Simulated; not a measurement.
**Cost against result**

Saddle point of C3H11Al, closed shell (C₃H₉Al ([CH3][Al]([CH3])[CH3]) + H₂ → C₂H₇Al ([CH3][AlH][CH3]) + CH₄; bonds formed: Al1–H6, C2–H5; bonds broken: Al1–C2, H5–H6), PBE0-D4/def2-TZVP structure:

| atom | x (Å) | y (Å) | z (Å) |
| --- | --- | --- | --- |
| Al1 | -0.1321 | -0.2253 | -0.2902 |
| C2 | 0.3537 | 1.6584 | 0.6135 |
| C3 | -1.7454 | -0.9429 | 0.5377 |
| C4 | 1.5158 | -1.1469 | -0.7786 |
| H5 | -0.2088 | 1.3774 | -0.7285 |
| H6 | -0.5848 | 0.8770 | -1.5782 |
| H7 | -0.4340 | 2.3470 | 0.9256 |
| H8 | 0.6717 | 1.1187 | 1.5171 |
| H9 | 1.2205 | 2.2242 | 0.2669 |
| H10 | -2.5253 | -0.1810 | 0.6264 |
| H11 | -1.5362 | -1.3174 | 1.5449 |
| H12 | -2.1622 | -1.7768 | -0.0346 |
| H13 | 2.2106 | -0.4804 | -1.2965 |
| H14 | 1.3274 | -2.0015 | -1.4343 |
| H15 | 2.0288 | -1.5306 | 0.1089 |

Barriers are electronic and count from the start structure reached by relaxing down the imaginary mode.

Computed with an electronic-structure code (basis: as named in each row); correlated methods freeze the cores. B3LYP uses VWN-RPA correlation. Extrapolation: Hartree–Fock as exp(−7.88 √X), correlation as X^−2.97.

Times are rough, for one single point on 8 threads of a shared host (Arm Neoverse V2).

The estimate by CCSD(T) at an estimated basis limit (MP2 extrapolated from triple and quadruple zeta, plus CCSD(T) − MP2 in triple zeta) is 1.213 eV.

```
      method       basis  time (s)  barrier (eV)  method less estimate
          HF      STO-3G   under 1         2.976                 1.763
      PBE-D4      STO-3G   under 1         1.704                 0.491
       SPW92    def2-SVP   under 1         0.578                -0.635
    B3LYP-D4       6-31G   under 1         1.428                 0.215
      PBE-D4    def2-SVP   under 1         0.826                -0.387
     PBE0-D4    def2-SVP   under 1         0.947                -0.266
    B3LYP-D4  def2-TZVPP         2         1.124                -0.088
       SPW92  def2-TZVPP         2         0.649                -0.563
    BHLYP-D4  def2-TZVPP         2         1.258                 0.045
      PBE-D4  def2-TZVPP         2         0.905                -0.308
     BLYP-D4  def2-TZVPP         2         1.058                -0.154
     wB97M-V    def2-SVP         2         1.095                -0.117
CAM-B3LYP-D4  def2-TZVPP         2         1.155                -0.057
     CCSD(T)    def2-SVP         2         1.190                -0.022
     PBE0-D4  def2-TZVPP         2         1.007                -0.206
  r2SCAN0-D4  def2-TZVPP         3         1.050                -0.162
   r2SCAN-D4  def2-TZVPP         3         0.957                -0.256
      B2PLYP  def2-TZVPP         3         1.185                -0.028
    PBE-QIDH  def2-TZVPP         4         1.131                -0.082
  RPA on PBE  def2-TZVPP         4         1.213                 0.000
     wB97X-V  def2-TZVPP         4         1.186                -0.027
      B97M-V  def2-TZVPP         5         0.979                -0.234
     wB97M-V  def2-TZVPP         6         1.193                -0.020
         MP2  def2-QZVPP        23         1.212                -0.001
     CCSD(T)  def2-TZVPP        91         1.221                 0.009
```

All methods are single points on the PBE0-D4 structures.

No T1 diagnostic of these runs exceeds 0.010.

Labels in which every atom is bracketed show which atoms are joined, not bond orders.
